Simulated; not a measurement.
Geometry (Å), basis def2-TZVPD:
```xyz
3

Hf    -0.13077     0.10673    -0.13064
O      1.65195    -0.28359    -0.31594
O     -0.47505    -0.67697     1.49172
```

Output of a run of the program:

```
WARN dft: RAYON_NUM_THREADS=1 ignored (pool sized by the plan → 1); use --threads N
Functional definition: HSE06
integrals: 0.05 GiB planned
807 factors; their error is unknown
integrals: 0.08 GiB planned
60 factors; integrals over basis functions are off by at most 4.5e-5 eV
mean field: 0.52 GiB planned
mean field evaluation 1: about -5385.7656 eV, gradient 5.3e1 eV
mean field evaluation 2: about -5144.5682 eV, gradient 2.2e2 eV
mean field evaluation 4: about -5396.4136 eV, gradient 5.7e0 eV
mean field evaluation 8: about -5396.5860 eV, gradient 1.6e-1 eV
mean field evaluation 16: about -5396.6069 eV, gradient 1.4e-3 eV
mean field -5396.60685288 eV, -198.3216438920 hartree, gradient 4.2e-5 eV, S^2 2.033099; 3 other end points of the search recorded, 0 dependent functions left out
the calculation of the forces begins
reference -5396.60690032 eV, -198.3216456353 hartree; 15, 13 occupied and 108, 110 virtual orbitals, 807 factors
Total energy: -5396.60690032 eV, -198.3216456353 hartree
Atom 0 at    -0.130768     0.106728    -0.130643 Å, force     0.306533    -0.250183     0.306241 eV/Å
Atom 1 at     1.651954    -0.283588    -0.315936 Å, force    -0.421988     0.075393     0.075256 eV/Å
Atom 2 at    -0.475046    -0.676967     1.491723 Å, force     0.115454     0.174790    -0.381497 eV/Å
Dipole moment:    -0.616504     0.503171    -0.615917 e Å
```

### Question
Write an input that produces this run.

### Answer
The 15 and 13 occupied orbitals and S² of 2.03 show that this is triplet HfO2, an excited state: the molecule's ground state is a closed-shell singlet. The input is not unique; one that fits is 
Input:
```yaml
crystal:
  periodic: [false, false, false]
  atoms:
    - {symbol: Hf, position_ang: [-0.13076756, 0.10672836, -0.13064297]}
    - {symbol: O, position_ang: [1.65195379, -0.28358828, -0.31593594]}
    - {symbol: O, position_ang: [-0.47504576, -0.67696694, 1.49172264]}
basis:
  gaussian:
    orbitals: def2-TZVPD
hamiltonian:
  xc: {name: HSE06}
magnetization: {spin_polarized: true, initial_magnetization: 2}
output: {forces: true}
```
